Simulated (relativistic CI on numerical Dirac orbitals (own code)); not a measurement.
Radial Dirac CI calculation of Sb IV.

Command:

```sh
python run_levels.py task.json out
```

Input:

```
atom Sb  Z=51  charge=3  electrons=48
nucleus A=121  rms_radius_fm=4.6802
hamiltonian dirac-coulomb  breit=on  qed=on  c_scale=1
orbitals kli  potential=per-configuration
slater_scale 1
correlation none
mixing on
grid step=0.0125 r_max=50.3
scf mixing=0.4 start=green max_iterations=20 tolerance=2e-08 node_fill=0.05
configurations
  [Kr] 4d10 5s2
end
```

Output:

```
SCF 1: [Kr] 4d10 5s2
 iter      energy (Ha)   residual   last orbital (Ha)
    1     -6457.698571   2.42e+00     -2.48812
    2     -6476.445301   8.19e-01     -1.84489
    3     -6478.666273   1.36e-01     -1.57939
    4     -6478.744972   9.23e-02     -1.57744
    5     -6478.765586   2.84e-02     -1.55123
    6     -6478.765389   3.05e-03     -1.53545
    7     -6478.765783   6.40e-04     -1.53668
    8     -6478.765745   9.95e-05     -1.53656
    9     -6478.765737   5.55e-06     -1.53651
   10     -6478.765737   1.64e-06     -1.53651
   11     -6478.765737   1.22e-08     -1.53651
orbital energies (Ha): 3d3/2 -20.4219  3d5/2 -20.0674  4s -6.6511  4p1/2 -5.1428  4p3/2 -4.8322  4d3/2 -2.4444  4d5/2 -2.3990  5s -1.5365
configuration averages (Ha): Dirac-Coulomb, Breit, QED
  5s2                          -6478.765737    4.732192    3.157287
levels: no., configuration, term, J, E (cm-1), weight
   1 5s2                    1S   0                0.0  1.00
lowest total energy -6470.876258 Ha
end: converged
```

Against the reference input this run has: iteration limit 20. The reference run ends at -6470.876258 Ha with Breit and QED terms. The change (iteration limit 20) leaves the energy and the levels as they were.
